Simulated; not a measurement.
Consider the ligand exchange at the Si–C bond: `[SiH3]C#CS` + `OB(O)O` → `OB(O)O[SiH3]` + `C#CS`.

Gas-phase electronic energies from the program, PBE0-D4/def2-TZVP geometries. CCSD(T)/CBS adds triple-zeta CCSD(T) − MP2 to the extrapolated MP2 energy (def2 sets, frozen cores). This one scheme is used for every species. DFT in def2-TZVPP. B3LYP here is the variant with VWN-RPA as its local correlation; programs differ in this. Each species was taken in one conformer, which may not be the lowest.

`[SiH3]C#CS`:

Cartesian coordinates in Å:
```
Si -0.645 0.383 -1.450
C 0.133 -0.178 0.093
C 0.646 -0.538 1.132
S 1.401 -1.144 2.499
H 0.385 0.547 -2.506
H -1.654 -0.608 -1.900
H -1.309 1.687 -1.200
H 1.044 -0.149 3.332
```

`OB(O)O`:

Cartesian coordinates in Å:
```
O 0.973 0.598 -0.749
B 0.000 0.000 0.000
O -0.757 0.746 0.858
O -0.216 -1.345 -0.108
H 1.028 1.542 -0.585
H -1.404 0.215 1.326
H 0.376 -1.757 -0.741
```

`OB(O)O[SiH3]`:

```xyz
10

O     1.013   -1.129   -0.767
B    -0.267   -0.951   -0.328
O    -1.184   -1.949   -0.492
O    -0.611    0.227    0.270
Si    0.300    1.570    0.582
H     1.148   -1.989   -1.171
H    -2.046   -1.709   -0.146
H     1.432    1.237    1.481
H     0.816    2.157   -0.679
H    -0.602    2.537    1.251
```

`C#CS`:

Cartesian coordinates in Å:
```
C 0.092 1.098 0.590
C -0.021 -0.037 0.208
S -0.193 -1.659 -0.191
H 0.192 2.107 0.916
H -0.070 -1.509 -1.523
```

Task: Is it downhill or uphill in electronic energy at CCSD(T)/CBS, and by how much? (Estimate.)

Result: Computed: Downhill: ΔE = -0.50 eV.

Task: What do these levels give: ωB97M-V, r2SCAN, B3LYP, SCS-MP2/def2-TZVPP, MP2/CBS(def2), CCSD/CBS(def2)? (An estimate is asked.)

Result: Computed: ωB97M-V -0.50, r2SCAN -0.42, B3LYP -0.47, SCS-MP2/def2-TZVPP -0.50, MP2/CBS(def2) -0.47, CCSD/CBS(def2) -0.53 eV.

Largest T1 diagnostic among the species: 0.013.

From PBE to PBE0 (25 % exact exchange), in def2-TZVPP and without D4, ΔE moves by −0.05 eV. In def2-TZVPP, CCSD(T) changes the Hartree–Fock value by +0.15 eV (the triples alone add +0.03 eV) and MP2 changes it by +0.17 eV.

Wall-clock times of runs on species here (5 to 10 atoms): PBE0-D4/def2-TZVPP single point (4 runs), 1.3 to 2.5 s each; B97M-V/def2-TZVPP single point (3 runs), 3.1 to 7.5 s each; PBE0-D4/def2-TZVP relaxation (4 runs), 7.5 to 22 s each; PBE0-D4/def2-TZVP vibrational analysis (3 runs), 43 s to 1.9 min each. They ran on 2 to 4 threads of AMD EPYC 7R13 or Arm Neoverse V1 (where recorded). Some hosts were shared with other jobs. The program was a development build.
